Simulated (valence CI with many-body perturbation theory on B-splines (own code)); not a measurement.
# Ds70+: one-electron terms

Computed by relativistic CI+MBPT: four valence electrons over a frozen Dirac-Fock core [Kr], radial functions for each j: 7 s, 7 p, 8 d, 6 f, 4 g, 1 h, with the one-electron correlation potential Σ1 (screened to all orders), the two-electron term Σ2, the three-electron term Σ3, Breit, model QED; selected single and double excitations, second order for the rest, scaled by the run's own slope (own B-spline code, finite nucleus).

No measured spectrum was set against this ion. As an estimate, large intervals hold to a few tenths of a per cent, small ones and those within an open d or f shell to about a per cent. Excitations out of the core, of the other parity, are not computed and may begin above about 246 eV (a cautious bound); beyond it only levels of the ground parity were kept, without lifetimes.

These are the spectroscopic orbitals of the CI (the correlating ones are not listed), shaped by the core and the other valence electrons. h is the expectation value of the core's Dirac-Fock operator, without the valence repulsion; Σ1 is computed up to l = 3 at one energy for each symmetry, that of its lowest orbital but kept below the first core excitation, so for empty shells it is not the orbital's own correlation shift; Breit and QED include the response of the core.

```csv
Orbital,h (hartree),Σ1 (cm⁻¹),Breit (cm⁻¹),QED (cm⁻¹),⟨r⟩ (bohr)
5s1/2,-149.06,-14340,34177,23844,0.3811
6s1/2,-97.849,-5777,17854,12824,0.5803
7s1/2,-69.186,-3042,10332,7632,0.8223
5p1/2,-145.14,-15426,51873,5149,0.3789
6p1/2,-95.708,-6408,27781,2813,0.5808
7p1/2,-67.891,-3415,15958,1688,0.8256
5p3/2,-131.22,-10827,22303,5407,0.4219
6p3/2,-88.171,-4859,12431,3050,0.6322
7p3/2,-63.348,-2688,8914,1867,0.8862
4d3/2,-205.86,-27140,47920,-2459,0.2355
5d3/2,-125.52,-13566,21750,-813,0.4119
6d3/2,-85.029,-6368,11984,-407,0.6292
4d5/2,-200.28,-24702,30555,-33.4,0.2437
5d5/2,-122.9,-13068,14200,250,0.4218
6d5/2,-83.575,-6057,7942,173,0.6410
4f5/2,-187.34,-51056,19965,-3313,0.2168
5f5/2,-117.17,-13421,8872,-1309,0.4013
4f7/2,-185.54,-40504,8869,-2050,0.2204
5f7/2,-116.29,-12263,4012,-730,0.4052
5g7/2,-111.96,,763,-686,0.3673
5g9/2,-111.6,,-694,-414,0.3695
```

Among the shells of the start configuration 4d4, Σ1 is largest in size for 4d3/2, where it is 0.060 % of h.

Lowest root of each symmetry, sizes in configuration state functions:

```csv
J,Parity,Roots,Reference,Variational,Second order,Change by selected CI (cm⁻¹),Change by second order (cm⁻¹)
0,even,5,34,5639,13560,-7346,-1
1,even,4,58,11283,42005,-6090,-5
2,even,8,105,17564,61931,-7621,-7
3,even,6,98,17920,74646,-7688,-8
4,even,7,110,17949,76019,-7172,-7
5,even,2,81,13216,71053,-6492,-8
6,even,2,68,10466,58328,-6832,-7
1,odd,1,98,7472,47431,-10053,-8
2,odd,2,140,13601,94202,-8015,-10
3,odd,2,155,16275,111962,-8988,-10
4,odd,2,144,15437,70572,-6752,-8
```

The run behind this took 40 s of wall time on one thread of Intel Xeon at 2.3 GHz. The host was shared with other jobs.
